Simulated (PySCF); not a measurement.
## Identify the compound

The spectra below were simulated for a compound C₃H₈O₂Si.

1H NMR (400 MHz, computed): δ 5.00 (t, 2H), 3.23 (br s, 1H), 2.32 (s, 3H), 2.28 (t, 2H).

13C{1H} NMR (computed): δ 216.6 (C), 36.6 (CH2), 35.0 (CH3).

PySCF 2.14.0 with density-fitted response routines calculation with NMR shieldings at PBE0/pcSseg-1/GIAO and GFN2-xTB geometry; non-relativistic, one conformer, equivalent nuclei averaged, no solvent model.

Scale: 1H (σref 31.72), 13C (σref 186.93) against TMS (reference shieldings calculated alike).

Problem. Which of these isomers gave the spectra?
A. CO[Si@@H](C)C=O
B. CO[C@H]1OC[SiH2]1
C. C[SiH2]OC(C)=O
D. CC(=O)C[SiH2]O
E. C1CO[SiH2]OC1
F. COC[SiH2]C=O

Solution. D. 

- Rings plus π bonds: 1 (no ring in the answer).
- 3 carbon signals for 3 carbons: no two carbons are equivalent.
- Carbon types of the structure: 1 × C, 1 × CH2, 1 × CH3, leaving 3 H on heteroatoms.
- δC 216.6: ketone carbonyl carbon; the double bond to the heteroatom, with no lone-pair donor beside it, deshields it most.
- δC 35.0: methyl carbon α to a carbonyl; the adjacent C=O deshields it moderately.
- δH 3.23: hydrogen on an oxygen bonded to Si; exchangeable; this is the value without hydrogen bonding to other molecules.
- δH 2.32: hydrogen on a methyl carbon α to a carbonyl; α to C=O.
- δH 2.28: hydrogen on an sp3 CH2 bonded to Si, α to a carbonyl; α to C=O.

The others: COC[SiH2]C=O would give 4 signals for carbon-bound and other non-exchanging H, not 3; CO[Si@@H](C)C=O would give 4 signals for carbon-bound and other non-exchanging H, not 3; C1CO[SiH2]OC1 would give 2 carbon signals, not 3; CO[C@H]1OC[SiH2]1 would give 6 signals for carbon-bound and other non-exchanging H, not 3; C[SiH2]OC(C)=O has carbons computed at 176.6, 24.6, -3.0, with a different DEPT pattern.

OH/NH shifts are gas-phase values; hydrogen bonding in solution moves them, usually downfield. Shifts are as computed. Against solution values, carbons near 30 ppm lie about +3 ppm off and those near 130 ppm about +5 ppm. Of 1309 compounds with measured shifts, 239 miss one by over three times the rms of a fit or turn the order of signals round; such compounds aren't used in these exercises. No couplings were computed; multiplicities are counted from neighbouring protons, with m where these are inequivalent, close in shift, in a saturated or five-membered ring or joined by F or P, and br s for small geminal =CH2 splittings.

Time and hardware: 6 timed runs behind this (PBE0/pcSseg-1 NMR shielding; inputs of 14 atoms) took 14 to 70 s of wall time each (median 30 s), on one thread of Arm Neoverse N1 or Intel Xeon at 2.5 GHz (where recorded). Some hosts were shared with other jobs, which can slow a run.
